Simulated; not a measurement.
Reactions of CH3NOZn, SMILES `OC=[N][ZnH]`.

Gas-phase electronic energies from the program, PBE0-D4/def2-TZVP geometries. CBS: MP2 limit from def2 TZ/QZ plus the TZ coupled-cluster correction, frozen cores. This one scheme is used for every species. Double bonds are as drawn, so ΔE can hold a change between cis and trans. DFT in def2-TZVPP. Elements past krypton have def2 core potentials. For In outer-core shells are correlated without core-valence functions, which leaves a few kJ/mol of doubt a bond. Scalar relativity is left out up to krypton. Each species was taken in one conformer, which may not be the lowest.

```csv
reaction,CCSD(T)/CBS(def2) (kcal/mol)
`O/C=[N]/[ZnH]` + `[OH][InH2]` → `[OH][InH][ZnH]` + `N=CO`,-10.8
`O/C=[N]/[ZnH]` + `C=C=C` → `C=C=[CH][ZnH]` + `N=CO`,4.0
`O/C=[N]/[ZnH]` + `C[SiH2]N` → `C[SiH2][NH][ZnH]` + `N=CO`,-3.5
`O/C=[N]/[ZnH]` + `CNC` → `C[N](C)[ZnH]` + `N=CO`,?
```

Question: Fill in the missing values. (An estimate is asked.)

Answer: Computed: `O/C=[N]/[ZnH]` + `CNC` → `C[N](C)[ZnH]` + `N=CO`: +4.0 kcal/mol.

Largest T1 diagnostic: 0.017, for `[OH][InH][ZnH]`.

Wall-clock times of runs on species here (5 to 11 atoms): PBE0-D4/def2-TZVPP single point (10 runs), 0.7 to 3.7 s each; PBE0-D4/def2-TZVP vibrational analysis (10 runs), 21 s to 2.6 min each. They ran on 2 to 4 threads of various AMD EPYC, Arm Neoverse and Intel Xeon processors (where recorded). Some hosts were shared, and the program was a development build.
